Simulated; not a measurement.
Reactions of C2H6GeO2 (`CC(=O)[O][GeH3]`).

Program: an electronic-structure code. Geometries: PBE0-D4/def2-TZVP. ΔE: electronic, gas phase. CCSD(T)/CBS is the MP2 limit (def2-TZVPP, def2-QZVPP) plus CCSD(T) − MP2 in def2-TZVPP, frozen cores. This one scheme is used for every species. Triplets are unrestricted, without spin–orbit coupling. For Ge outer-core shells are correlated without core-valence functions, which leaves a few kJ/mol of doubt a bond. Scalar relativity is left out up to krypton. One conformer a species, not always the lowest.

```csv
reaction,CCSD/CBS(def2) (kcal/mol)
`CC(=O)[O][GeH3]` + `OC(O)F` → `OC(F)[O][GeH3]` + acetic acid,0.0
`CC(=O)[O][GeH3]` → `[CH3][GeH2][C](=O)O`,12.0
`CC(=O)[O][GeH3]` + `CN1C=C1` → `[GeH3][N]1C=C1` + `COC(C)=O`,17.2
`CC(=O)[O][GeH3]` → `[CH3][GeH2][O]C=O`,-2.8
`CC(=O)[O][GeH3]` → `O=C[O][GeH3]` + `[CH2]` (triplet),108.7
`CC(=O)[O][GeH3]` → `[OH][Ge]1([OH])[CH2][CH2]1`,15.0
`CC(=O)[O][GeH3]` → `[CH3][GeH3]` + carbon dioxide,6.5
```

Q: Give the CCSD(T)/CBS values in the same order. (Best estimate.)

A: Computed: 0.1, 11.5, 16.9, -3.0, 111.2, 14.6, 6.1 kcal/mol.

Largest T1 diagnostic: 0.018, for `O=C=O`.

Wall times of runs on species here (3 to 11 atoms): PBE0-D4/def2-TZVPP single point (14 runs), 0.5 to 4 s each; PBE0-D4/def2-TZVP vibrational analysis (11 runs), 1.9 s to 3.5 min each. They ran on 2 to 4 threads of various AMD EPYC, Arm Neoverse and Intel Xeon processors (where recorded). Some hosts were shared, and the program was a development build.
